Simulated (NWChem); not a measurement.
AlH₂OClF₂; SMILES of its parts O.[Cl][Al]([F])[F]

```xyz
7

Al     0.2394    -0.2031     0.0000
F      0.7353    -0.9368     1.4342
F      0.7353    -0.9368    -1.4342
Cl    -0.0725     1.8767     0.0000
O     -1.5149    -1.1224     0.0000
H     -1.4986    -1.7112    -0.7852
H     -1.4986    -1.7112     0.7852
```
Atoms are numbered in this order, from 1.

Computed with NWChem. Pople sets run with spherical d functions. The geometry was optimised at PBE-D3(BJ)/def2-SVP.

For level KT2/6-31G*:

```
Quantity                     Result
---------------------------  ------
highest occupied level (eV)   -7.52
orbital gap (eV)               5.95
dipole (D)                     4.95
```

Task: Estimate the same quantities for level TPSSh/6-31G*.

Result: 
| Quantity | Result |
|---|---|
| highest occupied level (eV) | -8.11 |
| orbital gap (eV) | 7.29 |
| dipole (D) | 5.09 |
